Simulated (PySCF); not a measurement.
## The third ionisation energy along the halogens

Calculated with PySCF 2.14 from differences of total energies of unrestricted determinants, without spin-orbit coupling. Values in eV. The last column holds reference values (NIST; (s) semi-empirical, (t) theoretical, else measured). Unmarked ones compare directly (S terms, centres of terms, or small fine structure); those marked * lie between the lowest fine-structure levels and include a spin-orbit shift.

```csv
element,configurations,UHF,LDA,PBE0,r2SCAN,MP2 (valence),CCSD (valence),reference
"F (aug-cc-pVQZ-DK, spin-free X2C)",[He] 2s2 2p3 → [He] 2s2 2p2,62.248,63.176,62.921,63.164,62.887,62.662,62.708 (s) *
"Cl (aug-cc-pVQZ-DK, spin-free X2C)",[Ne] 3s2 3p3 → [Ne] 3s2 3p2,38.961,39.670,39.662,39.844,39.658,39.578,39.8 ± 0.11 (s) *
"Br (aug-cc-pVQZ-DK, spin-free X2C)",[Ar] 3d10 4s2 4p3 → [Ar] 3d10 4s2 4p2,34.645,35.305,35.232,35.448,35.213,35.170,34.871 ± 0.019 *
"I (aug-cc-pVQZ-DK3, spin-free X2C)",[Kr] 4d10 5s2 5p3 → [Kr] 4d10 5s2 5p2,29.862,30.508,30.412,30.564,30.343,30.322,29.57 ± 0.025 *
"At (aug-cc-pVQZ-DK3, spin-free X2C)",[Xe] 4f14 5d10 6s2 6p3 → [Xe] 4f14 5d10 6s2 6p2,28.241,n/a,n/a,n/a,28.639,28.646,26.58 ± 0.05 (s) *
```

For At a determinant mixes LS terms or the coupling is close to jj, so these rows are model values.

"Valence" correlates the outer s and p shells and, in groups 3 to 12 and the f block, the outer d or f shell, open or full, or the next shell where the ion has no valence electron left; the wider scheme adds the next inner shell.
